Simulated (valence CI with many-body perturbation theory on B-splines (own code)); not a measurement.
E1 transitions of Cn³¹⁺

Calculated by valence CI with perturbative core correlation (CI+MBPT): three valence electrons over a frozen Dirac-Fock core [Xe] 4f14 5d10, radial functions for each j: 7 s, 7 p, 7 d, 7 f, 4 g, 2 h, with the one-electron correlation potential Σ1, the two-electron term Σ2, the three-electron term Σ3, Breit, model QED; selected CI, second order for the rest, scaled by the run's own slope (own B-spline code, finite nucleus).

The last digits are not significant, and no measured levels were compared; by estimate large intervals hold to a few tenths of a per cent, small ones and those within an open d or f shell to about a per cent. Excitations out of the core, of the other parity, are not computed and may begin above about 161 eV (a cautious bound); beyond it only levels of the ground parity were kept, without lifetimes. The start configuration was taken from a lighter ion of the sequence.

Lines 101 to 150 of 578 in falling wavelength, among levels below 1301000 cm⁻¹, chosen from the strongest by gf and those to the six lowest levels. Wavelengths and rates use the calculated energies. Electric multipoles are in the length gauge, E1 and E2 with the static RPA response of the core. Weak lines are less certain than strong ones. Lines between different terms over intervals too small for the method are left out, as are lines whose strength nearly cancels.

Levels are named by their leading jj configuration (3d3/2^4 stands for four electrons in 3d with j = 3/2), which in mixed levels can hold well under half, so a name can repeat and another be missing. Letters in brackets count levels of one name in rising energy.

```
λ vac (Å)                           Upper                        Lower   A (s⁻¹)  S (a.u.) with core polarisation  S without
    249.2   (5f5/2 5f7/2 6p1/2) J=7/2 [a]   (5f5/2 5f7/2 6s) J=5/2 [a]  4.40e+09                         2.69e-01   3.96e-01
    249.1   (5f5/2 5f7/2 6p1/2) J=5/2 [a]   (5f5/2 5f7/2 6s) J=7/2 [b]  3.85e+09                         1.76e-01   2.61e-01
    249.0           (5f5/2^2 6p1/2) J=5/2           (5f5/2^2 6s) J=5/2  7.65e+09                         3.50e-01   5.16e-01
    248.8       (5f5/2 5f7/2 6p1/2) J=1/2   (5f5/2 5f7/2 6s) J=3/2 [b]  9.82e+09                         1.49e-01   2.21e-01
    248.6   (5f5/2 5f7/2 6p1/2) J=7/2 [a]   (5f5/2 5f7/2 6s) J=9/2 [b]  4.12e+09                         2.50e-01   3.70e-01
    248.6          (5f7/2^2 6p1/2) J=11/2          (5f7/2^2 6s) J=11/2  5.28e+09                         4.80e-01   7.11e-01
    248.0           (5f7/2^2 6p1/2) J=7/2           (5f7/2^2 6s) J=7/2  4.29e+09                         2.58e-01   3.82e-01
    247.7   (5f5/2 5f7/2 6p1/2) J=5/2 [b]   (5f5/2 5f7/2 6s) J=3/2 [b]  2.82e+09                         1.27e-01   1.87e-01
    247.7      (5f5/2 5f7/2 6p1/2) J=13/2  (5f5/2 5f7/2 6s) J=11/2 [b]  9.59e+09                         1.01e+00   1.48e+00
    246.9              (6s 6p1/2^2) J=1/2           (6s^2 6p1/2) J=1/2  1.31e+10                         1.94e-01   2.92e-01
    246.7           (5f5/2^2 6p1/2) J=9/2           (5f5/2^2 6s) J=7/2  1.03e+10                         7.62e-01   1.12e+00
    246.7          (5f5/2 6s 6p1/2) J=3/2              (5f7/2^3) J=5/2  3.35e+09                         9.93e-02   1.48e-01
    246.6           (5f7/2^2 6p1/2) J=3/2           (5f7/2^2 6s) J=3/2  2.96e+09                         8.76e-02   1.29e-01
    246.5   (5f5/2 5f7/2 6p1/2) J=5/2 [a]   (5f5/2 5f7/2 6s) J=5/2 [a]  4.38e+09                         1.94e-01   2.87e-01
    246.4   (5f5/2 5f7/2 6p1/2) J=3/2 [a]   (5f5/2 5f7/2 6s) J=5/2 [b]  1.12e+10                         3.32e-01   4.92e-01
    246.4   (5f5/2 5f7/2 6p1/2) J=3/2 [a]   (5f5/2 5f7/2 6s) J=3/2 [a]  4.11e+09                         1.21e-01   1.79e-01
    246.3           (5f7/2^2 6p1/2) J=1/2           (5f7/2^2 6s) J=1/2  1.53e+10                         2.25e-01   3.32e-01
    246.2   (5f5/2 5f7/2 6p1/2) J=9/2 [a]   (5f5/2 5f7/2 6s) J=7/2 [a]  8.87e+08                         6.53e-02   9.61e-02
    246.0      (5f5/2 6s 6p1/2) J=5/2 [b]              (5f7/2^3) J=5/2  3.50e+09                         1.54e-01   2.30e-01
    245.2   (5f5/2 5f7/2 6p1/2) J=9/2 [b]   (5f5/2 5f7/2 6s) J=7/2 [b]  4.64e+09                         3.37e-01   4.97e-01
    244.9  (5f5/2 5f7/2 6p1/2) J=11/2 [a]   (5f5/2 5f7/2 6s) J=9/2 [a]  6.52e+09                         5.67e-01   8.35e-01
    244.7   (5f5/2 5f7/2 6p1/2) J=3/2 [b]       (5f5/2 5f7/2 6s) J=1/2  6.17e+09                         1.78e-01   2.63e-01
    244.6           (5f5/2^2 6p1/2) J=1/2           (5f5/2^2 6s) J=1/2  1.76e+10                         2.55e-01   3.77e-01
    244.6           (5f5/2^2 6p1/2) J=5/2           (5f5/2^2 6s) J=3/2  9.92e+09                         4.30e-01   6.35e-01
    244.5           (5f7/2^2 6p1/2) J=5/2           (5f7/2^2 6s) J=3/2  9.58e+09                         4.15e-01   6.13e-01
    244.5   (5f5/2 5f7/2 6p1/2) J=9/2 [a]   (5f5/2 5f7/2 6s) J=9/2 [a]  6.02e+09                         4.35e-01   6.43e-01
    244.1           (5f7/2^2 6p1/2) J=9/2           (5f7/2^2 6s) J=7/2  1.03e+10                         7.41e-01   1.09e+00
    243.8  (5f5/2 5f7/2 6p1/2) J=11/2 [b]  (5f5/2 5f7/2 6s) J=11/2 [b]  5.80e+09                         4.97e-01   7.37e-01
    243.7          (5f7/2^2 6p1/2) J=13/2          (5f7/2^2 6s) J=11/2  1.02e+10                         1.02e+00   1.50e+00
    243.7   (5f5/2 5f7/2 6p1/2) J=7/2 [a]   (5f5/2 5f7/2 6s) J=7/2 [a]  6.40e+09                         3.66e-01   5.41e-01
    243.2  (5f5/2 5f7/2 6p1/2) J=11/2 [a]  (5f5/2 5f7/2 6s) J=11/2 [a]  7.54e+09                         6.42e-01   9.50e-01
    242.9      (5f5/2 5f7/2 6p1/2) J=13/2      (5f5/2 5f7/2 6s) J=13/2  7.76e+09                         7.69e-01   1.14e+00
    242.9   (5f5/2 5f7/2 6p1/2) J=9/2 [a]  (5f5/2 5f7/2 6s) J=11/2 [a]  8.78e+09                         6.21e-01   9.18e-01
    242.4           (5f5/2^2 6p1/2) J=3/2           (5f5/2^2 6s) J=5/2  1.48e+10                         4.17e-01   6.17e-01
    242.2   (5f5/2 5f7/2 6p1/2) J=7/2 [b]   (5f5/2 5f7/2 6s) J=7/2 [b]  5.58e+09                         3.13e-01   4.62e-01
    242.2   (5f5/2 5f7/2 6p1/2) J=9/2 [b]   (5f5/2 5f7/2 6s) J=9/2 [b]  6.72e+09                         4.71e-01   6.96e-01
    242.1   (5f5/2 5f7/2 6p1/2) J=7/2 [a]   (5f5/2 5f7/2 6s) J=9/2 [a]  2.10e+09                         1.17e-01   1.73e-01
    241.5          (5f7/2^2 6p1/2) J=11/2          (5f7/2^2 6s) J=13/2  1.31e+10                         1.09e+00   1.62e+00
    241.5       (5f5/2 5f7/2 6p1/2) J=1/2   (5f5/2 5f7/2 6s) J=3/2 [a]  5.74e+09                         7.98e-02   1.18e-01
    241.3           (5f7/2^2 6p1/2) J=7/2           (5f7/2^2 6s) J=9/2  1.42e+10                         7.88e-01   1.17e+00
    241.1   (5f5/2 5f7/2 6p1/2) J=5/2 [a]   (5f5/2 5f7/2 6s) J=7/2 [a]  8.93e+09                         3.71e-01   5.48e-01
    241.1           (5f7/2^2 6p1/2) J=3/2           (5f7/2^2 6s) J=5/2  1.57e+10                         4.35e-01   6.43e-01
    241.0           (5f5/2^2 6p1/2) J=7/2           (5f5/2^2 6s) J=9/2  1.34e+10                         7.40e-01   1.09e+00
    240.5   (5f5/2 5f7/2 6p1/2) J=5/2 [b]   (5f5/2 5f7/2 6s) J=5/2 [b]  8.06e+09                         3.32e-01   4.91e-01
    240.5   (5f5/2 5f7/2 6p1/2) J=5/2 [b]   (5f5/2 5f7/2 6s) J=3/2 [a]  5.94e+09                         2.45e-01   3.62e-01
    239.8   (5f5/2 5f7/2 6p1/2) J=7/2 [b]   (5f5/2 5f7/2 6s) J=5/2 [a]  4.59e+09                         2.49e-01   3.68e-01
    239.3   (5f5/2 5f7/2 6p1/2) J=7/2 [b]   (5f5/2 5f7/2 6s) J=9/2 [b]  4.68e+09                         2.53e-01   3.74e-01
    239.1   (5f5/2 5f7/2 6p1/2) J=3/2 [b]   (5f5/2 5f7/2 6s) J=3/2 [b]  7.77e+09                         2.10e-01   3.10e-01
    239.1           (5f7/2^2 6p1/2) J=5/2           (5f7/2^2 6s) J=5/2  8.65e+09                         3.50e-01   5.17e-01
    239.1  (5f5/2 5f7/2 6p1/2) J=11/2 [b]      (5f5/2 5f7/2 6s) J=13/2  1.31e+10                         1.06e+00   1.57e+00
```

Cost: the run behind this took 95 s on one thread of Intel Xeon at 2.3 GHz. The host was shared with other jobs.
